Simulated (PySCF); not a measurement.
ZrCp2Cl2, C₁₀H₁₀Cl₂Zr (singlet state).
Bonds: Zr1–C2, Zr1–C3, Zr1–C4, Zr1–C5, Zr1–C6, Zr1–C12, Zr1–C13, Zr1–C14, Zr1–C15, Zr1–C16, Zr1–Cl22, Zr1–Cl23, C2–C3, C2–C6, C3–C4, C4–C5, C5–C6, C12–C13, C12–C16, C13–C14, C14–C15, C15–C16. Hydrogens: H7 on C2; H8 on C3; H9 on C4; H10 on C5; H11 on C6; H17 on C12; H18 on C13; H19 on C14; H20 on C15; H21 on C16.

Computed by this run: PBE0-D3(BJ)/def2-SVP geometry optimisation, gas phase, def2 core potentials past Kr in PySCF; density fitting, grid level 1; the optimiser is geomeTRIC in internal coordinates, started from a GFN2-xTB structure with every atom displaced at random (about 0.03 Å).

Step 4: E = -36829.5283 eV
```
atom  x, y, z in Å  |  force x, y, z in eV/Å
Zr1     0.7048   -0.0576    0.0127   -0.171   0.242  -0.065
C2     -1.3658    0.2145    1.4311    0.107  -0.051   0.002
C3     -0.4486    1.2027    1.8546   -0.119  -0.008  -0.042
C4      0.6480    0.5465    2.4704    0.136   0.056   0.056
C5      0.4253   -0.8387    2.4006   -0.058  -0.171  -0.043
C6     -0.8113   -1.0551    1.7323    0.082   0.055   0.036
H7     -2.3222    0.3891    0.9424   -0.005   0.032   0.021
H8     -0.5576    2.2795    1.7315   -0.017   0.008   0.023
H9      1.5268    1.0375    2.8851   -0.002  -0.025  -0.024
H10     1.1039   -1.6173    2.7422    0.008   0.007   0.033
H11    -1.2639   -2.0239    1.5212    0.004   0.003   0.008
C12    -1.1809   -0.6057   -1.5328    0.135  -0.157  -0.061
C13    -0.0251   -1.1725   -2.1211   -0.103   0.011   0.059
C14     0.8288   -0.1149   -2.5139    0.080   0.042   0.047
C15     0.1953    1.1076   -2.1864    0.097  -0.147  -0.043
C16    -1.0365    0.8074   -1.5665   -0.038   0.112  -0.039
H17    -2.0368   -1.1554   -1.1447    0.000  -0.012   0.008
H18     0.1999   -2.2335   -2.2140   -0.046  -0.009  -0.024
H19     1.8188   -0.2280   -2.9535   -0.007   0.019  -0.002
H20     0.6169    2.0984   -2.3395   -0.030   0.023  -0.001
H21    -1.7627    1.5389   -1.2140    0.006  -0.012   0.014
Cl22    2.3099    1.7438    0.0243    0.013   0.009   0.027
Cl23    2.2903   -1.8737    0.0163   -0.072  -0.026   0.010
```

Step 5: E = -36829.5348 eV
```
atom  x, y, z in Å  |  force x, y, z in eV/Å
Zr1     0.7006   -0.0535    0.0115   -0.189   0.252  -0.024
C2     -1.3628    0.2141    1.4359    0.020  -0.011  -0.027
C3     -0.4507    1.2040    1.8607    0.019  -0.014   0.009
C4      0.6503    0.5483    2.4756    0.021  -0.022  -0.044
C5      0.4261   -0.8392    2.4051    0.049  -0.037  -0.018
C6     -0.8078   -1.0536    1.7370    0.028  -0.050   0.002
H7     -2.3198    0.3898    0.9497   -0.023   0.020   0.010
H8     -0.5665    2.2804    1.7393    0.001   0.003   0.023
H9      1.5350    1.0356    2.8795    0.008   0.008   0.015
H10     1.1067   -1.6171    2.7456   -0.005   0.013   0.023
H11    -1.2590   -2.0226    1.5240   -0.005   0.002   0.010
C12    -1.1792   -0.6087   -1.5407    0.008   0.005   0.010
C13    -0.0257   -1.1725   -2.1266    0.012  -0.053   0.009
C14     0.8309   -0.1148   -2.5160    0.109  -0.052   0.033
C15     0.1969    1.1048   -2.1913    0.038   0.005  -0.017
C16    -1.0381    0.8080   -1.5753    0.016  -0.014   0.004
H17    -2.0317   -1.1618   -1.1495   -0.010   0.002  -0.004
H18     0.1931   -2.2345   -2.2244   -0.022   0.001  -0.013
H19     1.8226   -0.2250   -2.9522   -0.009   0.005  -0.009
H20     0.6195    2.0958   -2.3435   -0.035   0.011   0.000
H21    -1.7605    1.5406   -1.2184   -0.013  -0.014   0.002
Cl22    2.3059    1.7491    0.0314    0.006  -0.006   0.006
Cl23    2.2714   -1.8778    0.0211   -0.024  -0.054  -0.002
```

**Question.** Estimate the geometry and energy of step 6. (The exact step hangs on the optimiser's Hessian estimate; all steps are aligned on step 5, rigid shifts and turns removed.)

**Answer.** E = -36829.5383 eV, largest force 0.286 eV/Å
```
atom  x, y, z in Å  |  force x, y, z in eV/Å
Zr1     0.6972   -0.0493    0.0104   -0.176   0.225  -0.004
C2     -1.3610    0.2142    1.4385   -0.025  -0.002  -0.025
C3     -0.4512    1.2044    1.8652    0.061  -0.002   0.018
C4      0.6526    0.5493    2.4765   -0.016  -0.054  -0.056
C5      0.4277   -0.8390    2.4060    0.090   0.015  -0.002
C6     -0.8054   -1.0535    1.7388    0.000  -0.068  -0.010
H7     -2.3202    0.3920    0.9568   -0.018   0.008   0.004
H8     -0.5710    2.2810    1.7495    0.007   0.001   0.011
H9      1.5397    1.0350    2.8766    0.003   0.016   0.025
H10     1.1092   -1.6149    2.7488   -0.007   0.003   0.010
H11    -1.2562   -2.0229    1.5267   -0.006   0.006   0.007
C12    -1.1778   -0.6102   -1.5457   -0.048   0.059   0.033
C13    -0.0249   -1.1729   -2.1294    0.072  -0.066  -0.017
C14     0.8345   -0.1152   -2.5157    0.085  -0.077   0.020
C15     0.1986    1.1035   -2.1947    0.001   0.054   0.002
C16    -1.0382    0.8076   -1.5812    0.036  -0.053   0.019
H17    -2.0297   -1.1648   -1.1546   -0.010   0.010  -0.009
H18     0.1895   -2.2354   -2.2313   -0.004   0.002  -0.001
H19     1.8269   -0.2237   -2.9504   -0.007  -0.006  -0.011
H20     0.6183    2.0957   -2.3479   -0.023   0.005   0.002
H21    -1.7608    1.5395   -1.2236   -0.017  -0.008  -0.004
Cl22    2.3033    1.7529    0.0358    0.005  -0.012  -0.007
Cl23    2.2563   -1.8835    0.0229   -0.002  -0.057  -0.006
```

The energy changes by -0.0036 eV. The first-order estimate −F·Δx gives -0.0036 eV and the mean of the old and new forces, exact on a quadratic surface, -0.0027 eV. The step makes an angle of 72° with the force vector and moves no atom by more than 0.016 Å.

What follows is the cost of the whole optimisation. On an Intel Xeon 6975P-C with 2 threads (shared host), this took 5.9 min wall, 13 min CPU and 1.8 GiB of memory at its peak.
